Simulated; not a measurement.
Gas-phase electronic energies from the program, PBE0-D4/def2-TZVP geometries. CCSD(T)/CBS is the MP2 limit (def2-TZVPP, def2-QZVPP) plus CCSD(T) − MP2 in def2-TZVPP, frozen cores. This one scheme is used for every species. Each species was taken in one conformer, which may not be the lowest.

`BCO[SiH2][SiH3]` + `O=CO` → `O=CO[SiH3]` + `BCO[SiH3]`  (cleavage of the Si–Si bond)

```tsv
species	MP2/def2-QZVPP energy (Eh)
`BCO[SiH2][SiH3]`	-721.43699
`O=CO`	-189.53464
`O=CO[SiH3]`	-479.81409
`BCO[SiH3]`	-431.19314
```

Question: Work out ΔE.

Answer: ΔE = (-479.81409) + (-431.19314) − (-721.43699) − (-189.53464) = -0.03560 Eh = -22.3 kcal/mol. CCSD(T)/CBS gives -20.2 kcal/mol.

Largest T1 diagnostic among the species: 0.016.

Leaving LDA and LC-ωPBE aside and taking each functional with its dispersion term where it has one, the values, not all of them listed here, spread over 8.1 kcal/mol, from BHLYP-D4 to PBE-D4. From PBE to PBE0 (25 % exact exchange), in def2-TZVPP and without D4, ΔE moves by −1.8 kcal/mol. In def2-TZVPP, CCSD(T) changes the Hartree–Fock value by +5.3 kcal/mol (the triples alone add +0.6 kcal/mol) and MP2 changes it by +3.3 kcal/mol.

Wall times of runs on species here (5 to 14 atoms): PBE-D4/def2-TZVPP single point (4 runs), 1.4 to 3.3 s each on 2 to 4 threads; CCSD(T)/def2-QZVPP single point, 8 min on 2 threads. They ran on various AMD EPYC, Arm Neoverse and Intel Xeon processors. The hosts were shared, so the times are rough. The program was a development build.
